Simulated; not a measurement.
Q: The table gives one normalised radial function P(r) = r R(r) of At in [Xe] 4f14 5d10 6s1 6p6 (r in bohr). Calculated with a radial shooting solver on a logarithmic mesh with Libxc functionals: scalar-relativistic Kohn-Sham, PBEsol, spin-polarised, spherical densities, finite nucleus; open shells are filled with parallel spins first (spin-orbit coupling, left out, can overturn this in heavy ions); Fermi nuclear charge, rms radius 5.5391 fm.

r         P
0.00315    0.0071
0.00427    0.0115
0.005787   0.0184
0.007842   0.0287
0.01063    0.0436
0.0144     0.0633
0.01952    0.0859
0.02646    0.1050
0.03586    0.1079
0.0486     0.0767
0.06586    0.0009
0.08998   -0.1011
0.1219    -0.1528
0.1653    -0.0758
0.224      0.1093
0.3035     0.2185
0.4114     0.0733
0.5575    -0.2237
0.7556    -0.3308
1.024     -0.0611
1.388      0.3858
1.881      0.6734
2.549      0.6647
3.455      0.4532
4.682      0.2168
6.346      0.0712
8.6        0.0145

Which n and l does it have? It may be an empty orbital.

A: n = 6, l = 1: the number of nodes gives n - l - 1 = 4, the rise at small r (about r^(l+1), flatter next to the nucleus through relativity) gives l, and the extent must fit the shell. The curve is that of 6p down; the table hardly tells the two spins apart. 6p down: eigenvalue -7.053 eV, 4 radial nodes at r = 0.0661, 0.189, 0.445, 1.07 bohr, <r> = 2.60 bohr, 90 % of the charge inside 3.88 bohr.

Timing: the run behind this needed 0.34 s of wall time on one thread (processor not recorded).
